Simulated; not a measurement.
Reactions of `BC[SiH2]S`.

Calculated with an electronic-structure code (gas phase, PBE0-D4/def2-TZVP geometries, no zero-point term in ΔE). CCSD(T)/CBS is the MP2 limit (def2-TZVPP, def2-QZVPP) plus CCSD(T) − MP2 in def2-TZVPP, frozen cores. This one scheme is used for every species. DFT in def2-TZVPP. B3LYP here is the variant with VWN-RPA as its local correlation; programs differ in this. Elements past krypton have def2 core potentials. For Sn, Te outer-core shells are correlated without core-valence functions, which leaves a few kJ/mol of doubt a bond. One conformer a species, not always the lowest.

```json
{"reaction": "`BC[SiH2]S` + `C=C=N` → `BC[SiH2]N=C=C` + H₂S", "CCSD(T)/CBS(def2) (kcal/mol)": "-1.9"}
{"reaction": "`BC[SiH2]S` + HCl → `BC[SiH2]Cl` + H₂S", "CCSD(T)/CBS(def2) (kcal/mol)": "?"}
{"reaction": "`BC[SiH2]S` + `[NH2][AlH2]` → `BC[SiH2][NH][AlH2]` + H₂S", "CCSD(T)/CBS(def2) (kcal/mol)": "0.2"}
{"reaction": "`BC[SiH2]S` + `O[SiH2]O` → `O[SiH2]O[SiH2]S` + `BC`", "CCSD(T)/CBS(def2) (kcal/mol)": "-24.3"}
{"reaction": "`BC[SiH2]S` + H₂ → `[SiH3]S` + `BC`", "CCSD(T)/CBS(def2) (kcal/mol)": "-0.1"}
{"reaction": "`BC[SiH2]S` + H₂O → `BC[SiH2]O` + H₂S", "CCSD(T)/CBS(def2) (kcal/mol)": "?"}
{"reaction": "`BC[SiH2]S` + `[SnH4]` → `S[SiH2][SnH3]` + `BC`", "CCSD(T)/CBS(def2) (kcal/mol)": "-3.1"}
{"reaction": "`BC[SiH2]S` → `BC` + `[SiH]S`", "CCSD(T)/CBS(def2) (kcal/mol)": "42.9"}
{"reaction": "`BC[SiH2]S` + H₂Te → `S[SiH2][TeH]` + `BC`", "CCSD(T)/CBS(def2) (kcal/mol)": "-11.2"}
{"reaction": "`BC[SiH2]S` + `C=N` → `C=N[SiH2]S` + `BC`", "CCSD(T)/CBS(def2) (kcal/mol)": "?"}
```

Task: Fill in the missing values. (An estimate is asked.)

Result: Computed: `BC[SiH2]S` + HCl → `BC[SiH2]Cl` + H₂S: -9.4 kcal/mol; `BC[SiH2]S` + H₂O → `BC[SiH2]O` + H₂S: -6.8 kcal/mol; `BC[SiH2]S` + `C=N` → `C=N[SiH2]S` + `BC`: -5.5 kcal/mol.

Largest T1 diagnostic: 0.016, for `[SiH]S`.

Wall times of runs on species here (2 to 14 atoms): PBE0-D4/def2-TZVPP single point (22 runs), 0.05 to 4.7 s each; CCSD(T)/def2-TZVPP single point (22 runs), 0.1 s to 19 min each; PBE0-D4/def2-TZVP relaxation (22 runs), 0.15 s to 1.7 min each; PBE0-D4/def2-TZVP vibrational analysis (20 runs), 0.15 s to 5.7 min each. They ran on 2 to 4 threads of various AMD EPYC, Arm Neoverse and Intel Xeon processors (where recorded). Some hosts were shared, and the program was a development build.
